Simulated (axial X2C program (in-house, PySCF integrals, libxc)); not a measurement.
Spin–orbit effects down a group: molecules with Na (ions), MP2

Calculated with an axial X2C code built on PySCF integrals, spin-free (one-electron X2C) or two-component (2c: spin–orbit coupling with atomic mean-field Coulomb and Gaunt terms, which also bring small scalar terms), in Dyall basis sets with cores contracted in-house; open shells are unrestricted.

Basis sets: Cs dyall-cv3z, Fr dyall-cv3z, H dyall-v3z, K dyall-cv3z, Li dyall-cv3z, Na dyall-cv3z, Rb dyall-cv3z. Frozen shells (counts by l): NaH⁺ Na 1s, H none, 9 electrons correlated; LiNa⁺ Na 1s, Li 1s, 9 electrons correlated; NaK⁺ K 2s1p, Na 2s1p, 9 electrons correlated; NaRb⁺ Rb 3s2p1d, Na 2s1p, 9 electrons correlated; NaCs⁺ Cs 4s3p2d, Na 2s1p, 9 electrons correlated; NaFr⁺ Fr 5s4p3d1f, Na 2s1p, 9 electrons correlated. Where the outer core of a metal is frozen, bonds come out longer and ionisation energies lower.

```json
{"molecule": "NaH⁺", "spin-free state": "M_S = 1/2, Λ = 0", "Re (Å)": "2.590", "ωe (cm⁻¹)": "308.0", "De (eV)": "0.07", "2c state": "Ω = 1/2", "Re 2c (Å)": "2.590", "ωe 2c (cm⁻¹)": "308.0", "De 2c (eV)": "0.07"}
{"molecule": "LiNa⁺", "spin-free state": "M_S = 1/2, Λ = 0", "Re (Å)": "3.391", "ωe (cm⁻¹)": "190.0", "De (eV)": "1.00", "2c state": "Ω = 1/2", "Re 2c (Å)": "3.391", "ωe 2c (cm⁻¹)": "190.0", "De 2c (eV)": "1.00"}
{"molecule": "NaK⁺", "spin-free state": "M_S = 1/2, Λ = 0", "Re (Å)": "4.135", "ωe (cm⁻¹)": "90.6", "De (eV)": "0.60", "2c state": "Ω = 1/2", "Re 2c (Å)": "4.135", "ωe 2c (cm⁻¹)": "90.6", "De 2c (eV)": "0.60"}
{"molecule": "NaRb⁺", "spin-free state": "M_S = 1/2, Λ = 0", "Re (Å)": "4.312", "ωe (cm⁻¹)": "76.5", "De (eV)": "0.51", "2c state": "Ω = 1/2", "Re 2c (Å)": "4.312", "ωe 2c (cm⁻¹)": "76.6", "De 2c (eV)": "0.51"}
{"molecule": "NaCs⁺", "spin-free state": "M_S = 1/2, Λ = 0", "Re (Å)": "4.565", "ωe (cm⁻¹)": "67.4", "De (eV)": "0.40", "2c state": "Ω = 1/2", "Re 2c (Å)": "4.563", "ωe 2c (cm⁻¹)": "67.5", "De 2c (eV)": "0.40"}
{"molecule": "NaFr⁺", "spin-free state": "M_S = 1/2, Λ = 0", "Re (Å)": "4.583", "ωe (cm⁻¹)": "65.5", "De (eV)": "0.41", "2c state": "Ω = 1/2", "Re 2c (Å)": "4.569", "ωe 2c (cm⁻¹)": "65.9", "De 2c (eV)": "0.41"}
```

Fragments in 2c: Na+ + H, Na+ + Li, K+ + Na, Rb+ + Na, Cs+ + Na, Fr+ + Na. Each entry is the lowest single determinant of a limited PBE0 search at one distance. De goes to single-determinant-based atoms at the same level (for ions the charge split of lowest energy) and is withheld (n/a) where an atom does not fit its ground term or J level. Main or longest-lived isotopes.

Timing: 12 timed runs behind this (inputs of 2 atoms) took 0.76 to 16 s of wall time each (median 3.8 s), on one thread of various Arm Neoverse and Intel Xeon processors. The hosts were shared, so the times are rough.
